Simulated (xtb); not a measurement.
xtb input:

```bash
xtb mol.xyz --gfn 2 --sp --chrg 1 --uhf 0
```
mol.xyz:
```
6

Al     0.00014859    -0.10214327     0.06835206
C     -0.00216366     1.48733853    -0.99529469
H     -0.73084970     2.18583221    -0.57908772
H     -0.27443525     1.22291216    -2.01903874
H      0.99752483     1.92570497    -0.97157135
F      0.00209004    -1.43673534     0.96143213
```

Which total energy does the run end on?

-9.06732 Eh (GFN2-xTB).

It need not be the lowest isomer of its formula.
